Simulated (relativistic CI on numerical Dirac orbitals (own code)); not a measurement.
**Line list: Electric-dipole lines, Th67+**

Computed by Dirac-Coulomb-Breit CI, orbitals from a KLI potential per configuration, model QED (radiative potential, 1s self-energy scaled to tabulated hydrogen-like ionisation energies), unscaled Slater integrals (own radial code, finite nucleus).

Configurations in the expansion (outside the closed core [Ne]): 3s2.3p6.3d5, 3s2.3p5.3d6, 3s2.3p4.3d7, 3s.3p6.3d6, 3p6.3d7, 3s.3p5.3d7, 3s2.3p6.3d4.4s, 3s2.3p6.3d4.4p, 3s2.3p4.3d6.4s, 3s2.3p6.3d4.4d, 3s2.3p4.3d6.4p, 3s2.3p5.3d5.4s, 3s2.3p6.3d4.4f, 3s.3p5.3d6.4s, 3s2.3p5.3d5.4p, 3s.3p5.3d6.4p, 3s2.3p6.3d3.4s2, 3s.3p6.3d5.4s, 3s2.3p6.3d3.4s.4p, 3p6.3d6.4p. Levels of other configurations are missing.

| λ vac (nm) | Lower | Upper | A (s⁻¹) | log gf | S velocity/length |
| --- | --- | --- | --- | --- | --- |
| 0.92497 | 3s2.3p6.3d5 4G_11/2 [12] | 3s2.3p5.3d6 2G°_9/2 [274] | 1.05e+13 | 0.13 | 0.85 |
| 0.93059 | 3s2.3p6.3d5 2G_7/2 [20] | 3s2.3p5.3d6 2F°_5/2 [276] | 1.60e+13 | 0.10 | 0.87 |
| 0.93202 | 3s2.3p6.3d5 2I_13/2 [15] | 3s2.3p5.3d6 2H°_11/2 [273] | 2.11e+13 | 0.52 | 0.84 |
| 0.93724 | 3s2.3p6.3d5 6S_5/2 [2] | 3s2.3p5.3d6 4D°_7/2 [220] | 6.71e+12 | -0.15 | 0.94 |
| 0.93734 | 3s2.3p5.3d6 2I°_13/2 [57] | 3s2.3p4.3d7 4G_11/2 [354] | 2.15e+13 | 0.53 | 0.87 |
| 0.93820 | 3s2.3p5.3d6 4I°_15/2 [53] | 3s2.3p4.3d7 4H_13/2 [351] | 2.52e+13 | 0.67 | 0.87 |
| 0.93921 | 3s2.3p6.3d5 2H_11/2 [4] | 3s2.3p5.3d6 2G°_9/2 [222] | 1.85e+13 | 0.39 | 0.85 |
| 0.94080 | 3s2.3p6.3d5 2H_11/2 [30] | 3s2.3p5.3d6 2G°_9/2 [306] | 1.71e+13 | 0.36 | 0.86 |
| 0.94095 | 3s2.3p6.3d5 2H_11/2 [30] | 3s2.3p5.3d6 2H°_11/2 [305] | 1.84e+13 | 0.47 | 0.92 |
| 0.94188 | 3s2.3p6.3d5 2G_9/2 [32] | 3s2.3p5.3d6 2F°_7/2 [309] | 1.94e+13 | 0.32 | 0.88 |
| 0.94206 | 3s2.3p5.3d6 2H°_11/2 [66] | 3s2.3p4.3d7 2G_9/2 [358] | 2.37e+13 | 0.50 | 0.89 |
| 0.94530 | 3s2.3p6.3d5 2G_9/2 [6] | 3s2.3p5.3d6 2G°_9/2 [222] | 7.90e+12 | 0.02 | 0.93 |
| 0.94683 | 3s2.3p6.3d5 2F_7/2 [8] | 3s2.3p5.3d6 2D°_5/2 [224] | 1.63e+13 | 0.12 | 0.88 |
| 0.94727 | 3s2.3p6.3d5 4G_7/2 [3] | 3s2.3p5.3d6 4D°_7/2 [220] | 7.98e+12 | -0.07 | 0.93 |
| 0.95153 | 3s2.3p6.3d5 2H_9/2 [19] | 3s2.3p5.3d6 2H°_9/2 [269] | 8.95e+12 | 0.08 | 0.93 |
| 0.95401 | 3s2.3p6.3d5 2G_9/2 [6] | 3s2.3p5.3d6 4D°_7/2 [220] | 7.62e+12 | -0.08 | 0.86 |
| 0.95870 | 3s2.3p6.3d5 4G_11/2 [12] | 3s2.3p5.3d6 2H°_11/2 [257] | 5.84e+12 | -0.02 | 0.90 |
| 0.95995 | 3s2.3p6.3d5 2I_13/2 [15] | 3s2.3p5.3d6 2I°_13/2 [261] | 9.84e+12 | 0.28 | 0.91 |
| 0.96378 | 3s2.3p6.3d5 4G_11/2 [12] | 3s2.3p5.3d6 4F°_9/2 [252] | 6.05e+12 | -0.07 | 0.85 |
| 1.0326 | 3s2.3p5.3d6 4H°_13/2 [49] | 3s.3p6.3d6 4G_11/2 [320] | 1.26e+13 | 0.38 | 0.91 |
| 1.0337 | 3s2.3p5.3d6 4G°_11/2 [36] | 3s.3p6.3d6 4F_9/2 [281] | 1.70e+13 | 0.43 | 0.93 |
| 1.0360 | 3s2.3p5.3d6 6F°_11/2 [47] | 3s.3p6.3d6 6D_9/2 [318] | 1.57e+13 | 0.40 | 0.93 |
| 1.8881 | 3s2.3p6.3d5 2F_7/2 [8] | 3s2.3p5.3d6 2F°_5/2 [88] | 2.16e+12 | -0.16 | 0.84 |
| 1.8881 | 3s2.3p6.3d5 4G_7/2 [3] | 3s2.3p5.3d6 2D°_5/2 [83] | 3.45e+12 | 0.04 | 0.76 |
| 1.8887 | 3s2.3p6.3d5 6S_5/2 [2] | 3s2.3p5.3d6 4D°_3/2 [77] | 2.50e+12 | -0.27 | 0.80 |
| 1.8906 | 3s2.3p6.3d5 2H_11/2 [4] | 3s2.3p5.3d6 2G°_9/2 [82] | 2.72e+12 | 0.16 | 0.72 |
| 1.8960 | 3s2.3p6.3d5 2G_9/2 [6] | 3s2.3p5.3d6 2F°_7/2 [84] | 3.90e+12 | 0.23 | 0.73 |
| 1.8970 | 3s2.3p6.3d5 4G_11/2 [12] | 3s2.3p5.3d6 2H°_9/2 [121] | 2.67e+12 | 0.16 | 0.74 |
| 1.9028 | 3s2.3p6.3d5 2D_5/2 [7] | 3s2.3p5.3d6 2D°_3/2 [86] | 3.01e+12 | -0.18 | 0.82 |
| 1.9060 | 3s2.3p6.3d5 2I_13/2 [15] | 3s2.3p5.3d6 2H°_11/2 [125] | 3.76e+12 | 0.39 | 0.71 |
| 1.9076 | 3s2.3p6.3d5 4G_9/2 [14] | 3s2.3p5.3d6 2F°_7/2 [120] | 2.80e+12 | 0.09 | 0.77 |
| 1.9079 | 3s2.3p6.3d5 2D_5/2 [1] | 3s2.3p5.3d6 2P°_3/2 [45] | 3.64e+12 | -0.10 | 0.76 |
| 1.9118 | 3s2.3p6.3d5 2D_5/2 [1] | 3s2.3p5.3d6 2D°_5/2 [44] | 4.14e+12 | 0.13 | 0.89 |
| 1.9154 | 3s2.3p6.3d5 2G_9/2 [6] | 3s2.3p5.3d6 2G°_9/2 [82] | 1.21e+12 | -0.18 | 0.85 |
| 1.9345 | 3s2.3p6.3d5 6S_5/2 [2] | 3s2.3p5.3d6 2F°_5/2 [68] | 1.37e+12 | -0.34 | 0.86 |
| 1.9348 | 3s2.3p6.3d5 2H_11/2 [30] | 3s2.3p5.3d6 2G°_9/2 [150] | 3.37e+12 | 0.28 | 0.73 |
| 1.9387 | 3s2.3p6.3d5 4G_7/2 [3] | 3s2.3p5.3d6 2F°_7/2 [75] | 1.18e+12 | -0.27 | 0.90 |
| 1.9407 | 3s2.3p6.3d5 2H_11/2 [4] | 3s2.3p5.3d6 2H°_11/2 [76] | 3.25e+12 | 0.34 | 0.85 |
| 1.9446 | 3s2.3p6.3d5 2H_11/2 [4] | 3s2.3p5.3d6 2G°_9/2 [74] | 9.70e+11 | -0.26 | 0.75 |
| 1.9709 | 3s2.3p6.3d5 2G_9/2 [6] | 3s2.3p5.3d6 2G°_9/2 [74] | 1.61e+12 | -0.03 | 0.92 |
| 1.9745 | 3s2.3p6.3d5 4G_7/2 [3] | 3s2.3p5.3d6 4D°_7/2 [69] | 1.17e+12 | -0.26 | 0.85 |
| 1.9805 | 3s2.3p6.3d5 2F_7/2 [8] | 3s2.3p5.3d6 2G°_7/2 [78] | 1.87e+12 | -0.06 | 0.79 |
| 1.9927 | 3s2.3p6.3d5 2D_5/2 [1] | 3s2.3p5.3d6 4D°_7/2 [42] | 1.25e+12 | -0.23 | 0.91 |
| 2.0057 | 3s2.3p6.3d5 4G_11/2 [12] | 3s2.3p5.3d6 4G°_11/2 [107] | 1.65e+12 | 0.08 | 0.82 |
| 2.0112 | 3s2.3p6.3d5 2I_13/2 [15] | 3s2.3p5.3d6 2I°_13/2 [109] | 1.79e+12 | 0.18 | 0.83 |

Terms are leading LS components. Brackets give the number of a level in order of energy, since labels repeat. The list gives strong lines, with weight on those to low levels, among the lowest 400 of 9879 levels, so that lines to higher ones, which can be the strongest, are missing. Levels whose partners in the same complex of configurations lie outside the list can be far off, and so can their lines. Rates are taken at the computed energies, electric ones in the length gauge. A velocity-to-length ratio far from 1 marks an uncertain rate.

At this charge energies of transitions that change n are usually good to better than 1 %, and those within a shell (Δn = 0) to a few per cent.

LS names give the leading component of a level, which can be under half, so a name can repeat, a term be missing and a line seem to break the LS rules.

The calculation behind this needed 14 s on one thread (processor not recorded).
